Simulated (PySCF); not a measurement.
O$_{2}$Se, triplet, geometry from GFN2-xTB (a higher spin typed on purpose: for a closed-shell molecule this is an excited state).

Input for PySCF:
```python
from pyscf import gto, scf, dft

mol = gto.M(
    atom='''
O    -1.39321454    0.52551246    0.02865993
Se    0.01391937   -0.27854277   -0.02333375
O     1.33405721    0.65829433    0.07050850
''',
    basis='3-21g',
    spin=2,
    verbose=4,
)

mf = dft.UKS(mol)
mf.xc = 'm06l'
mf.kernel()
```

**Question.** Predict the HOMO energy from M06L/3-21G (PySCF).

**Answer.** -4.69 eV

**Question.** Estimate the Mulliken (on the basis functions themselves) charges in atom order that M06L/3-21G returns for this input.

**Answer.** O1 -0.55, Se2 1.09, O3 -0.55

**Question.** Predict the total energy from M06L/3-21G.

**Answer.** -69103.9658 eV

**Question.** What is the computed nuclear repulsion energy (M06L/3-21G)?

**Answer.** 189.9375 Eh

**Question.** What dipole moment does M06L/3-21G give?

**Answer.** 1.94 D

These values belong to the state on which the SCF converged, which isn't shown to be the lowest.
